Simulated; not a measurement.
Reaction (formal exchange of groups at the Se–C bond): `C=[C]([GeH3])[SeH]` + `OC(F)[SiH3]` → `OC(F)([SiH3])[SeH]` + `C=[CH][GeH3]`

Program: an electronic-structure code. Geometries: PBE0-D4/def2-TZVP. ΔE: electronic, gas phase. CCSD(T)/CBS adds triple-zeta CCSD(T) − MP2 to the extrapolated MP2 energy (def2 sets, frozen cores). DFT in def2-TZVPP. For Ge, Se outer-core shells are correlated without core-valence functions, which leaves a few kJ/mol of doubt a bond. Scalar relativity is left out up to krypton. One conformer a species, not always the lowest.

| level | ΔE (eV) |
| --- | --- |
| B2PLYP | 0.14 |
| PBE0 | 0.13 |
| MP2/def2-TZVPP | 0.18 |
| SCS-MP2/def2-TZVPP | 0.18 |
| MP2/def2-QZVPP | 0.17 |
| SCS-MP2/def2-QZVPP | 0.17 |
| HF/CBS(def2) | 0.20 |
| MP2/CBS(def2) | 0.16 |

Q: What does CCSD(T)/CBS give? (Estimate.)

A: Computed: +0.12 eV. The listed levels differ from it by 0.02, 0.01, 0.06, 0.06, 0.05, 0.05, 0.08, 0.04 eV.

Largest T1 diagnostic among the species: 0.012.

CCSD(T)/CBS has its own doubt, a few kJ/mol and more with outer-core shells, so smaller differences from it don't rank the levels.

Wall-clock times of runs on species here (9 to 10 atoms): PBE0-D4/def2-TZVPP single point (4 runs), 3.1 to 4 s each; CCSD(T)/def2-TZVPP single point (4 runs), 85 s to 4.2 min each. They ran on 2 to 4 threads of Arm Neoverse V1 or virtual AMD Turin (where recorded). Some hosts were shared, and the program was a development build.
